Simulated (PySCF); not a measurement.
# Ionisation energy of Md⁶¹⁺ by level of theory

Md⁶¹⁺ [Kr] 4d4 (5D) → Md⁶²⁺ [Kr] 4d3 (4F), as a difference of total energies. Computed with PySCF 2.14 in an even-tempered Gaussian basis (18 s from 9.8 bohr⁻², ratio 2.5; 14 p from 13 bohr⁻², ratio 2.5; 8 d from 13 bohr⁻², ratio 2.5; 4 f from 54 bohr⁻², ratio 2.7; 3 g from 81 bohr⁻², ratio 2.7), with the spin-free X2C one-electron Hamiltonian (Gaussian nucleus). Correlated levels: outer shells: [Ar] 3d10 frozen; virtual orbitals above 40 to 60 times the deepest correlated orbital energy dropped. The calculations carry no spin-orbit coupling.

| method | ionisation energy (eV) |
| --- | --- |
| UHF | 4061.7 |
| LDA | 4062.8 |
| PBE | 4062.6 |
| PBE0 | 4062.8 |
| r2SCAN | 4062.5 |
| MP2 (outer shells) | 4061.7 |
| SCS-MP2 (outer shells) | 4061.4 |

Spin-orbit coupling is strong in these open shells (close to jj coupling). The scalar numbers leave it out and a first-order estimate fails, so it can dominate the gap to the real levels.

Breit and QED terms and the two-electron picture change are absent.

For comparison: 4109 ± 12 eV (theoretical estimate listed by NIST; NIST Atomic Spectra Database, ionization energies).
